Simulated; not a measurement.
The nobelium ion No45+, configuration [Kr] 4d10 4f11. Method: scalar-relativistic Kohn-Sham, LB94 model potential, spin-polarised, spherical densities, finite nucleus; open shells are filled with parallel spins first (spin-orbit coupling, left out, can overturn this in heavy ions); Fermi nuclear charge, rms radius 5.9 fm (estimated from 0.836 A^(1/3) + 0.57 fm); computed with a radial shooting solver on a logarithmic mesh with Libxc functionals.

Unscreened Slater integrals over Kohn-Sham orbitals (cm^-1). They are taken over the spin-up orbitals.

integral,value
"F0(4f,4f)",723360
"F2(4f,4f)",383800
"F4(4f,4f)",250590
"F6(4f,4f)",183380
"F0(4f,4d)",690520
"F2(4f,4d)",343750
"F4(4f,4d)",223030
"G1(4f,4d)",356380
"G3(4f,4d)",244380
"G5(4f,4d)",179080
"F0(4f,4p)",696620
"F2(4f,4p)",351960
"G2(4f,4p)",283380
"G4(4f,4p)",206680
"F0(4d,4d)",672930
"F2(4d,4d)",343040
"F4(4d,4d)",232900
"F0(4d,4p)",677690
"F2(4d,4p)",347390
"G1(4d,4p)",435410
"G3(4d,4p)",277400
"F0(4p,4p)",684250
"F2(4p,4p)",356190

Derived for the open shells (J is the average intra-shell exchange parameter used in DFT+U). 4f: F4/F2 = 0.653, F6/F2 = 0.478, J = (286 F2 + 195 F4 + 250 F6)/6435 = 31780 cm^-1.

Run time: the calculation behind this needed 0.22 s of wall time on one thread (processor not recorded).
